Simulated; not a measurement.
`C[SiH](S)CO` + `O[SiH3]` → `C[SiH](S)O[SiH3]` + CH₃OH  (ligand exchange at the Si–C bond)

Computed with an electronic-structure code on PBE0-D4/def2-TZVP structures; ΔE is electronic, products minus reactants. CBS: MP2 limit from def2 TZ/QZ plus the TZ coupled-cluster correction, frozen cores. This one scheme is used for every species. Functionals use def2-TZVPP. One conformer a species, not always the lowest.

`C[SiH](S)CO`:

Cartesian coordinates in Å:
```
C -0.682 1.751 -0.076
Si 0.541 0.344 -0.036
S 1.150 -0.161 1.969
C -0.161 -1.235 -0.796
O 0.676 -2.353 -0.572
H -0.257 2.647 0.380
H -1.596 1.492 0.466
H -0.957 1.989 -1.108
H 1.826 0.712 -0.684
H -0.102 -0.362 2.416
H -1.181 -1.410 -0.416
H -0.254 -1.111 -1.880
H 0.997 -2.302 0.336
```

`O[SiH3]`:

Cartesian coordinates in Å:
```
O 0.652 0.972 0.521
Si -0.053 -0.375 -0.113
H 0.156 1.791 0.497
H -1.318 -0.718 0.593
H 0.931 -1.468 0.060
H -0.368 -0.202 -1.558
```

`C[SiH](S)O[SiH3]`:

Z-matrix (Å, degrees):
```
C
Si 1 1.854
H 1 1.093 2 110.9
H 1 1.093 2 110.1 3 119.7
H 1 1.092 2 110.8 3 -120.4
S 2 2.141 1 106.4 3 57.0
O 2 1.637 1 110.9 3 -63.9
H 2 1.482 1 112.6 3 176.9
H 6 1.344 2 94.5 1 170.4
Si 7 1.640 2 139.9 1 94.3
H 10 1.483 7 107.5 2 -171.7
H 10 1.486 7 110.7 2 -52.2
H 10 1.485 7 110.5 2 68.8
```

CH₃OH:

Cartesian coordinates in Å:
```
C -0.070 0.349 -0.013
O 0.377 -0.864 0.547
H 0.077 1.123 0.741
H -1.137 0.323 -0.270
H 0.499 0.632 -0.907
H 0.254 -1.562 -0.099
```

```
         level  ΔE (kcal/mol)
        r2SCAN          -30.8
 HF/def2-TZVPP          -37.6
MP2/def2-QZVPP          -32.3
  HF/CBS(def2)          -38.2
```

(1) What does CCSD(T)/CBS give? (Estimate.)

Largest T1 diagnostic among the species: 0.011.

Results:

(1) The program gave: -31.8 kcal/mol. The listed levels differ from it by 1.0, -5.8, -0.5, -6.4 kcal/mol.

In def2-TZVPP, CCSD(T) changes the Hartree–Fock value by +5.9 kcal/mol (the triples alone add +0.9 kcal/mol) and MP2 changes it by +5.6 kcal/mol. From PBE to PBE0 (25 % exact exchange), in def2-TZVPP and without D4, ΔE moves by −2.0 kcal/mol.

CCSD(T)/CBS has its own doubt, a few kJ/mol and more with outer-core shells, so smaller differences from it don't rank the levels.

Wall times of runs on species here (6 to 13 atoms): PBE0-D4/def2-TZVPP single point (4 runs), 1 to 6.5 s each on 2 to 4 threads; PBE0-D4/def2-TZVP vibrational analysis (2 runs), 22 to 29 s each on 2 threads; PBE0-D4/def2-TZVP relaxation (4 runs), 6 s to 6.5 min each on 2 to 4 threads; MP2/def2-QZVPP single point (3 runs), 4.3 to 42 s each on 2 to 4 threads; CCSD(T)/def2-QZVPP single point, 87 s on 2 threads; CCSD(T)/def2-TZVPP single point (4 runs), 5.5 s to 6.6 min each on 2 to 4 threads. The processor was Arm Neoverse V1 (where recorded). Some hosts were shared, so the times are rough. The program was a development build.
